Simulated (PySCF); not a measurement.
CH₃OS, charge -1, singlet, at a GFN2-xTB geometry (a state made from the parent by changing its charge) (in this run its highest filled SCF level lies above zero, so its values depend strongly on the basis, on diffuse functions most of all); WB97X/STO-3G (PySCF).

Here is a job for PySCF.
```python
from pyscf import gto, scf, dft

mol = gto.Mole()
mol.atom = '''
    C    -1.428612    0.330961    0.086486
    S     0.217710   -0.492669   -0.169667
    O     1.290266    0.557391    0.224898
    H    -1.540656    0.620627    1.130924
    H    -2.188464   -0.397162   -0.187455
    H    -1.504687    1.214335   -0.546896
'''
mol.basis = 'sto-3g'
mol.charge = -1
mol.spin = 0
mol.verbose = 4
mol.build()

mf = dft.RKS(mol)
mf.xc = 'wb97x'
mf.grids.atom_grid = (99, 590)
mf.grids.prune = None
mf.kernel()
```

**Question.** What does PySCF print? Leave out banner, timings and long lists.

**Answer.** 
```
PySCF version 2.14.0

[INPUT] verbose = 4
[INPUT] num. atoms = 6
[INPUT] num. electrons = 34
[INPUT] charge = -1
[INPUT] spin (= nelec alpha-beta = 2S) = 0
[INPUT] symmetry False subgroup None
[INPUT] Mole.unit = angstrom
[INPUT] Symbol           X                Y                Z      unit          X                Y                Z       unit  Magmom
[INPUT]  1 C     -1.428612000000   0.330961000000   0.086486000000 AA   -2.699685418267   0.625425647912   0.163434853609 Bohr   0.0
[INPUT]  2 S      0.217710000000  -0.492669000000  -0.169667000000 AA    0.411412274579  -0.931009480063  -0.320624162377 Bohr   0.0
[INPUT]  3 O      1.290266000000   0.557391000000   0.224898000000 AA    2.438249367838   1.053316334297   0.424995625962 Bohr   0.0
[INPUT]  4 H     -1.540656000000   0.620627000000   1.130924000000 AA   -2.911417892168   1.172815055510   2.137136627698 Bohr   0.0
[INPUT]  5 H     -2.188464000000  -0.397162000000  -0.187455000000 AA   -4.135597593470  -0.750527407085  -0.354238610680 Bohr   0.0
[INPUT]  6 H     -1.504687000000   1.214335000000  -0.546896000000 AA   -2.843446333193   2.294760573474  -1.033483658620 Bohr   0.0

nuclear repulsion = 104.341570374041
number of shells = 14
number of NR pGTOs = 66
number of NR cGTOs = 22
basis = sto-3g
ecp = {}

******** <class 'pyscf.dft.rks.RKS'> ********
method = RKS
initial guess = minao
damping factor = 0
level_shift factor = 0
DIIS = <class 'pyscf.scf.diis.CDIIS'>
diis_start_cycle = 1
diis_space = 8
diis_damp = 0
SCF conv_tol = 1e-09
SCF conv_tol_grad = None
SCF max_cycles = 50
direct_scf = True
direct_scf_tol = 1e-13
XC library pyscf.dft.libxc version 7.1.2
    S. Lehtola, C. Steigemann, M. J. T. Oliveira, and M. A. L. Marques,  SoftwareX 7, 1–5 (2018)
XC functionals = wb97x
    J.-D. Chai and M. Head-Gordon,  J. Chem. Phys. 128, 084106 (2008)
radial grids:
    Treutler-Ahlrichs [JCP 102, 346 (1995); DOI:10.1063/1.469408] (M4) radial grids

becke partition: Becke, JCP 88, 2547 (1988); DOI:10.1063/1.454033
pruning grids: None
grids dens level: 3
symmetrized grids: False
atomic radii adjust function: <function treutler_atomic_radii_adjust>
User specified grid scheme (99, 590)
small_rho_cutoff = 0
Set gradient conv threshold to 3.16228e-05
Initial guess from minao.
tot grids = 350464
init E= -507.230681630651
  HOMO = -0.17632845005148  LUMO = 0.176449320403149  gap/eV = 9.59957
cycle= 1 E= -506.932535743585  delta_E= 0.298  |g|= 0.533  |ddm|= 3.25
  HOMO = 0.515150077814119  LUMO = 0.649059943465005  gap/eV = 3.64387
cycle= 2 E= -506.873145637424  delta_E= 0.0594  |g|= 0.823  |ddm|= 2.65
  HOMO = 0.306607085816733  LUMO = 0.666232332540761  gap/eV = 9.78590
cycle= 3 E= -507.100682422107  delta_E= -0.228  |g|= 0.033  |ddm|= 1.46
  HOMO = 0.258594984781265  LUMO = 0.662697793882024  gap/eV = 10.99620
cycle= 4 E= -507.101476004576  delta_E= -0.000794  |g|= 0.0116  |ddm|= 0.0915
  HOMO = 0.261090824804168  LUMO = 0.663470600645895  gap/eV = 10.94931
cycle= 5 E= -507.101556533206  delta_E= -8.05e-05  |g|= 0.00483  |ddm|= 0.0297
  HOMO = 0.262896359034546  LUMO = 0.66294805687368  gap/eV = 10.88596
cycle= 6 E= -507.101572123714  delta_E= -1.56e-05  |g|= 0.00128  |ddm|= 0.0133
  HOMO = 0.263671686559389  LUMO = 0.663194284613343  gap/eV = 10.87156
cycle= 7 E= -507.101573504114  delta_E= -1.38e-06  |g|= 0.000189  |ddm|= 0.00494
  HOMO = 0.263764459316354  LUMO = 0.663167918847538  gap/eV = 10.86832
cycle= 8 E= -507.101573534832  delta_E= -3.07e-08  |g|= 1.81e-05  |ddm|= 0.000876
  HOMO = 0.263755596329878  LUMO = 0.663172902778963  gap/eV = 10.86870
cycle= 9 E= -507.101573535164  delta_E= -3.32e-10  |g|= 3.84e-06  |ddm|= 9.89e-05
  HOMO = 0.263758011729692  LUMO = 0.663171902144252  gap/eV = 10.86861
Extra cycle  E= -507.101573535172  delta_E= -7.84e-12  |g|= 1.75e-06  |ddm|= 9.84e-06
converged SCF energy = -507.101573535172
```
